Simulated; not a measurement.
C2H9AlOSi (`C[O][Al]([CH3])[SiH3]`), relaxed with RKS PBE-D4/def2-SVP from a rough embedded geometry. The force threshold is 0.03 eV/Å; the program also tests the step.

Charge 0, multiplicity 1.

Start:

```xyz
14

C     0.415   -0.255   -2.266
O     0.975   -0.937   -1.206
Al    0.166   -0.354    0.330
C    -1.590   -1.189    0.997
Si    1.030    1.480    1.557
H     0.974   -0.585   -3.234
H    -0.651   -0.414   -2.430
H     0.640    0.889   -2.213
H    -2.345   -1.148    0.140
H    -1.912   -0.742    1.874
H    -1.342   -2.314    1.150
H     0.000    2.566    1.584
H     2.285    1.964    0.837
H     1.355    1.039    2.878
```

```json
{"step": "1", "energy (eV)": "-18721.6622", "largest force (eV/Å)": "4.369", "largest move (Å)": "0.000"}
{"step": "2", "energy (eV)": "-18722.1862", "largest force (eV/Å)": "1.237", "largest move (Å)": "0.194"}
{"step": "3", "energy (eV)": "-18722.2916", "largest force (eV/Å)": "0.561", "largest move (Å)": "0.107"}
{"step": "4", "energy (eV)": "-18722.3665", "largest force (eV/Å)": "0.410", "largest move (Å)": "0.163"}
{"step": "5", "energy (eV)": "-18722.4237", "largest force (eV/Å)": "0.826", "largest move (Å)": "0.192"}
{"step": "6", "energy (eV)": "-18722.4536", "largest force (eV/Å)": "0.955", "largest move (Å)": "0.139"}
{"step": "7", "energy (eV)": "-18722.5257", "largest force (eV/Å)": "0.415", "largest move (Å)": "0.200"}
{"step": "8", "energy (eV)": "-18722.5666", "largest force (eV/Å)": "0.388", "largest move (Å)": "0.200"}
{"step": "9", "energy (eV)": "-18722.5712", "largest force (eV/Å)": "0.514", "largest move (Å)": "0.194"}
{"step": "10", "energy (eV)": "-18722.6074", "largest force (eV/Å)": "0.088", "largest move (Å)": "0.096"}
{"step": "11", "energy (eV)": "-18722.6082", "largest force (eV/Å)": "0.067", "largest move (Å)": "0.064"}
{"step": "12", "energy (eV)": "-18722.6100", "largest force (eV/Å)": "0.092", "largest move (Å)": "0.090"}
{"step": "13", "energy (eV)": "-18722.6114", "largest force (eV/Å)": "0.028", "largest move (Å)": "0.041"}
```

End:

```xyz
14

C     0.580   -0.032   -2.407
O    -0.191   -0.571   -1.369
Al   -0.365   -0.306    0.324
C    -1.638   -1.467    1.249
Si    0.998    1.484    1.336
H     1.223   -0.816   -2.868
H    -0.074    0.372   -3.213
H     1.251    0.797   -2.072
H    -2.542   -1.642    0.631
H    -1.960   -1.062    2.230
H    -1.183   -2.463    1.441
H     0.209    2.768    1.460
H     2.233    1.812    0.530
H     1.458    1.127    2.729
```

Run time 20 s (4 threads of an Intel Xeon Platinum 8259CL on a shared host); peak host memory 0.19 GiB.
